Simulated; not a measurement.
An input meant for AsSbSbSb tetrahedron (Sb3As) (charge 0, singlet; atoms displaced at random, 0.08 Å in each coordinate).

```yaml
crystal:
  periodic: [false, false, false]
  atoms:
    - {symbol: As, position_ang: [1.308929, 0.791440, 0.813202]}
    - {symbol: Sb, position_ang: [-1.314768, 1.242962, -0.117840]}
    - {symbol: Sb, position_ang: [0.577129, -0.745307, -1.513569]}
    - {symbol: Sb, position_ang: [-0.634820, -1.191085, 1.108804]}
basis:
  gaussian: {orbitals: def2-SVP, final_grid: {core_spheres: 8, valence_spheres: 7, degree: 23}}
hamiltonian: {xc: {name: HF}}
correlation: {method: mp2, frozen_orbitals: {As: 0}}
scf: {omitted_lower_state_checks: [starts]}
output: {forces: true}
```

```sh
$ dft run in.yaml --threads 4 --pin off --events-out ev --progress --plain --max-ram 3916MiB
```

Shortened log:

```
Functional definition: HF
Error: "frozen_orbitals" has no count for Sb
```

Q: What is wrong with this run?

A: Frozen orbitals are typed for one element alone, and the program wants a count for each (the count typed has to fit that element's core, too). The input was rejected before any iteration.

Timing: the run behind this (4 atoms in its input) lasted 0.05 s of wall time on 4 threads of Arm Neoverse V2. The host was shared with other jobs. The program was a development build.
